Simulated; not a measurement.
Total energies of Al(NCS)3 (AlC₃S₃N₃) from the program at PBE-D4/def2-TZVP, gas phase (1 Eh = 27.2114 eV = 2625.5 kJ/mol). The reference geometry is relaxed at B3LYP-D4/def2-SVP.

```json
{"state": "charge 0 singlet", "geometry": "reference", "energy (Eh)": "-1714.94958"}
{"state": "charge 1 doublet", "geometry": "reference", "energy (Eh)": "-1714.63665"}
{"state": "free Al atom (doublet)", "geometry": "–", "energy (Eh)": "-242.22759"}
{"state": "free N atom (quartet)", "geometry": "–", "energy (Eh)": "-54.53214"}
{"state": "free C atom (triplet)", "geometry": "–", "energy (Eh)": "-37.79597"}
{"state": "free S atom (triplet)", "geometry": "–", "energy (Eh)": "-397.93833"}
```

Problem. Work out the vertical ionisation energy to the doublet.

Solution. E(charge 1 doublet) − E(charge 0 singlet) = -1714.63665 − (-1714.94958) = 0.31293 Eh = 8.52 eV. For comparison, −ε of the highest occupied level is 6.53 eV at this level, 1.99 eV less.

Problem. What is the binding energy per atom against free atoms?

Solution. Atoms: 1 × (-242.22759) + 3 × (-54.53214) + 3 × (-37.79597) + 3 × (-397.93833) = -1713.02691 Eh. Binding: -1713.02691 − (-1714.94958) = 1.92267 Eh = 52.32 eV, or 5.23 eV for each of 10 atoms (no zero-point energy, no counterpoise term).

Run times: of two timed runs behind this (PBE-D4/def2-TZVP single point; inputs of 10 atoms), the shorter took 2.7 s of wall time and the longer 3.1 s, on one NVIDIA H100 GPU, with 2 threads of AMD EPYC 7R13. The hosts and some GPUs were shared, so the times are rough. The program was a development build.
